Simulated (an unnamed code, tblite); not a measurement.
Removing an electron: cis-TiCl2(guanMe)2 (C₁₀H₂₄Cl₂N₆Ti). Total charge 0; singlet. Geometry: r2SCAN-D4/def2-SVP. The unnamed code, gas phase; energy differences of separate SCF runs; the oxidised species was run as a doublet alone.

Cartesian coordinates in Å:
```
Ti -0.376 -1.546 -0.419
Cl -1.907 -2.315 -1.915
Cl 0.417 -3.558 0.281
N -1.298 0.333 -0.258
C -1.049 1.660 -0.740
C -1.844 0.018 0.910
N -2.739 0.802 1.596
C -3.682 1.656 0.903
C -2.853 0.741 3.037
N -1.415 -1.191 1.318
C -2.180 -2.098 2.145
H -1.220 2.428 0.035
H -1.672 1.910 -1.619
H 0.003 1.742 -1.067
H -3.631 1.465 -0.176
H -4.709 1.427 1.241
H -3.495 2.729 1.089
H -1.969 0.247 3.459
H -3.758 0.202 3.374
H -2.897 1.767 3.444
H -1.931 -3.129 1.856
H -1.947 -1.997 3.221
H -3.269 -1.956 2.016
N 0.909 -0.885 -1.872
C 1.266 -1.457 -3.150
C 1.782 -0.367 -0.988
N 2.986 0.201 -1.325
C 3.186 0.855 -2.600
C 4.134 0.118 -0.447
N 1.318 -0.495 0.249
C 1.630 0.367 1.354
H 2.309 -1.822 -3.160
H 1.143 -0.745 -3.987
H 0.602 -2.310 -3.353
H 2.218 1.036 -3.081
H 3.676 1.832 -2.439
H 3.821 0.266 -3.288
H 3.918 -0.567 0.382
H 4.425 1.102 -0.035
H 4.998 -0.285 -1.005
H 0.696 0.654 1.868
H 2.266 -0.131 2.110
H 2.139 1.294 1.034
```

The xTB rows come from tblite. HSE06 is defined as in plane-wave codes, on full-range PBE exchange. Single mean-field runs in def2-TZVP are fitted with def2-universal-jkfit.

```tsv
level	−HOMO (eV)	vertical IE (eV)	−LUMO (eV)	HOMO–LUMO gap (eV)
GFN1-xTB	10.33	12.47	9.14	1.19
GFN2-xTB	9.56	11.65	7.69	1.87
PBE-D4/def2-TZVP	4.82	6.88	2.58	2.24
PBE0-D4/def2-TZVP	6.01	7.29	1.69	4.32
HSE06-D4/def2-TZVP	5.62	7.25	2.06	3.55
```

  Raw xTB energy differences between charge states are shifted by several eV; the methods need an empirical correction for them.

Run times on AMD EPYC 7R13: PBE-D4/def2-TZVP single point in the unnamed code (2 runs), 8.5 to 12 s each on one NVIDIA H100 GPU, with 2 threads. The hosts and some GPUs were shared with other jobs. The unnamed code was a development build.
